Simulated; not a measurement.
Reactions of C$_{3}$H$_{11}$BSi, SMILES `C[SiH2]B(C)C`.

Gas-phase electronic energies from the program, PBE0-D4/def2-TZVP geometries. CCSD(T)/CBS is the MP2 limit (def2-TZVPP, def2-QZVPP) plus CCSD(T) − MP2 in def2-TZVPP, frozen cores. This one scheme is used for every species. For Ge outer-core shells are correlated without core-valence functions, which leaves a few kJ/mol of doubt a bond. Scalar relativity is left out up to krypton. Each species was taken in one conformer, which may not be the lowest. Close contacts that the SMILES don't draw, and that count in the energies: Cl···B 2.17 Å in `C[SiH2]BCCl`; H···Si 1.62 Å in `C[SiH2]C1[SiH2][SiH2]1`.

Problem. Order these by ΔE at CCSD(T)/CBS, lowest first. (Best estimate.)
A. `C[SiH2]B(C)C` + `O[SiH](Cl)Cl` → `C[SiH2][SiH](Cl)Cl` + `CB(C)O`
B. `C[SiH2]B(C)C` + `C#[C][AlH2]` → `C[SiH2][B](C)[AlH2]` + `C#CC`
C. `C[SiH2]B(C)C` + `NB[SiH2]Cl` → `C[SiH2][SiH2]Cl` + `CB(C)BN`
D. `C[SiH2]B(C)C` + `O[SiH3]` → `C[SiH2]O[SiH3]` + `CBC`
E. `C[SiH2]B(C)C` + CH₃SH → `CSB(C)C` + `C[SiH3]`
F. `C[SiH2]B(C)C` + `ClBCCl` → `C[SiH2]BCCl` + `CB(C)Cl`
G. `C[SiH2]B(C)C` + `[GeH3][CH]1[SiH2][SiH2]1` → `C[SiH2]C1[SiH2][SiH2]1` + `C[B](C)[GeH3]`

Solution. D (-1.40 eV), E (-1.27 eV), A (-0.60 eV), F (-0.23 eV), C (-0.08 eV), G (+0.08 eV), B (+1.23 eV).

Largest T1 diagnostic: 0.014, for `C[SiH2]C1[SiH2][SiH2]1`.

Wall-clock times of runs on species here (6 to 16 atoms): PBE0-D4/def2-TZVPP single point (22 runs), 0.35 to 8.5 s each on 2 to 4 threads, plus one NVIDIA H100 GPU for one of the runs; PBE0-D4/def2-TZVP vibrational analysis (15 runs), 7.5 s to 7.8 min each on 2 to 4 threads. They ran on various AMD EPYC, Arm Neoverse and Intel Xeon processors (where recorded). Some hosts and some GPUs were shared, and the program was a development build.
